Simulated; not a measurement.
Fractional charge and spin in the 7s shell of lawrencium: the spin-up occupation runs from 0 to 1 and the spin-down occupation from 0 to 1; the fullest corner is Lr, [Rn] 5f14 7p(up 0.5, down 0.5) 7s(up 1, down 1). Calculated with a radial shooting solver on a logarithmic mesh with Libxc functionals: scalar-relativistic Kohn-Sham, PBE, spin-polarised, spherical densities, finite nucleus; Fermi nuclear charge, rms radius of each element as measured or else 0.836 A^(1/3) + 0.57 fm. Energy (eV) minus the two flat planes that join the four corners (they meet along the diagonal where the two added fractions sum to one electron); zero is where a piecewise linear energy would lie.

| down \ up | 0 | 0.25 | 0.5 | 0.75 | 1 |
|---|---|---|---|---|---|
| 0 | 0.000 | -0.609 | -0.805 | -0.600 | 0.000 |
| 0.25 | -0.609 | -0.767 | -0.521 | 0.117 | -0.544 |
| 0.5 | -0.805 | -0.521 | 0.158 | -0.464 | -0.715 |
| 0.75 | -0.600 | 0.117 | -0.464 | -0.675 | -0.529 |
| 1 | 0.000 | -0.544 | -0.715 | -0.529 | 0.000 |

Corners above the fullest one (they belong to Lr+ and the next ion): (up 1, down 0) 9.316 eV, (up 0, down 1) 9.316 eV, (up 0, down 0) 25.365 eV. With half an added electron in each spin the energy lies 0.158 eV from the planes, and with half an added electron in spin up alone -0.805 eV. The planes are only a guide here: the flat-plane condition holds for ground states with one frontier orbital, while this shell lies below other occupied shells, so the corners above the fullest one are inner-hole states and not the ground states of those ions.

Cost: 15 timed runs behind this needed 0.34 to 0.37 s of wall time each (median 0.36 s), on one thread (processor not recorded).
